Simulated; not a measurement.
# Ligand exchange: C2H6FIn + C4H11N → C2H8InN + C4H9F

Gas-phase species: C2H6FIn `C[CH2][InH][F]`, singlet; C4H11N (butylamine) `CCCCN`, singlet; C2H8InN `C[CH2][InH][NH2]`, singlet; C4H9F (1-fluorobutane) `CCCCF`, singlet. The partners trade F for NH2: In–F and C–NH2 bonds give way to In–NH2 and C–F.

Shapes, held fixed at every level: PBE0-D4/def2-TZVP. Flexible molecules stand in one conformer, not always the lowest. Programs: an electronic-structure code. Electronic energies: no zero-point or thermal term.

```
               level                    kind  ΔE (kJ/mol)  less CCSD(T)/def2-TZVPP
       HF/def2-TZVPP            Hartree–Fock        +59.5                     -0.6
   PBE-D4/def2-TZVPP                     GGA        +66.5                     +6.4
r2SCAN-D4/def2-TZVPP                meta-GGA        +65.7                     +5.6
 B3LYP-D4/def2-TZVPP           global hybrid        +65.6                     +5.5
  wB97M-V/def2-TZVPP  range-separated hybrid        +63.3                     +3.2
  wB97X-V/def2-TZVPP  range-separated hybrid        +64.6                     +4.5
     CCSD/def2-TZVPP   coupled cluster or CI        +60.1                      0.0
  CCSD(T)/def2-TZVPP   coupled cluster or CI        +60.1                      0.0
```

The highest level, CCSD(T)/def2-TZVPP, gives ΔE = +60.1 kJ/mol; the levels span +59.5 to +66.5. The column of differences is taken from that level and isn't an error. No measured value is set beside it here. For atoms past krypton def2 sets carry core potentials with scalar relativity. Outer-core shells of In are correlated, in sets that cover them unevenly.

Cost: 27 timed runs behind this (inputs of 10 to 16 atoms) took 1.4 s to 5.8 min of wall time each (median 6 s), on 4 threads of various Arm Neoverse and Intel Xeon processors (where recorded). For example: PBE-D4/def2-TZVPP single point (4 runs), 1.4 to 3.1 s each; CCSD(T)/def2-TZVPP single point (4 runs), 81 s to 5.8 min each. The times give a sense of scale, and aren't a controlled comparison. Some hosts were shared, so the times are rough. The program was a development build.
